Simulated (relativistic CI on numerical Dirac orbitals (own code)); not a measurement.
**What each ingredient does to the levels of At XII**

Base calculation: Dirac-Coulomb-Breit CI, separate exchange-only KLI orbitals for each configuration, a model potential for QED, unscaled Slater integrals.

Configuration list (outside the closed core [Kr] 4d10 4f14): 5s2 5p6 5d6, 5s2 5p6 5d5 6s, 5s2 5p6 5d5 5f, 5s2 5p5 5d7, 5s2 5p6 5d4 6s2, 5s2 5p6 5d5 6p, 5s2 5p4 5d8, 5s2 5p6 5d5 5g, 5s2 5p6 5d4 6s 6p, 5s 5p6 5d7, 5s2 5p6 5d5 6d, 5s2 5p6 5d5 7s, 5s2 5p6 5d5 7p, 5p6 5d8, 5s 5p5 5d8, 5s 5p6 5d5 6s2. Levels of other configurations are missing.

Variants: (1) non-relativistic limit; (2) one mean potential for all configurations. Shifts of the energy above 5s2 5p6 5d6 5D_4, in cm⁻¹, for the lowest level and the first level of each name with at least 55 % of one term (blank where a level changes its place among those of its configuration and J or its character, or is not in the variant):

```tsv
Level	Base	Δ(1)	Δ(2)
5s2 5p6 5d6 5D_4	0	0	0
5s2 5p6 5d6 5D_3	26592	-26592	-107
5s2 5p6 5d6 5D_1	31960	-31960	-106
5s2 5p6 5d6 3G_5	47128		-112
5s2 5p6 5d6 3H_6	48653	-19203	-123
5s2 5p6 5d6 3D_1	68503		-121
5s2 5p6 5d6 3H_5	83724		-231
5s2 5p6 5d6 1I_6	91659	-47322	-241
5s2 5p6 5d6 3P_1	96724		-201
5s2 5p6 5d6 1G_4	101328	-58326	-218
5s2 5p6 5d5 6s 7S_3	373893	+114552	-992
5s2 5p6 5d5 6s 5G_6	426088	+108091	-969
5s2 5p6 5d5 6s 5G_5	428294	+105885	-973
5s2 5p6 5d5 6s 5D_0	443214	+100138	-900
```

At this charge energies of transitions that change n are usually good to better than 1 %, and those within a shell (Δn = 0) to a few per cent. Terms inside the open d or f shell come out 10 to 20 % too wide with unscaled integrals. Levels and lines within the n = 5 or 6 shells can be off by up to 10 % or somewhat more, and those that change n by about 2 %, since core polarisation is missing.

Ionisation energy from the two ground configurations alone: base 212.706 eV. The NIST ASD value (theoretical) is 212 eV.

LS names give the leading component of a level, which can be under half, so a name can repeat, a term be missing and a line seem to break the LS rules.

Timing: 3 timed runs behind this needed 1.5 to 2.6 s of wall time each, on one thread (processor not recorded).
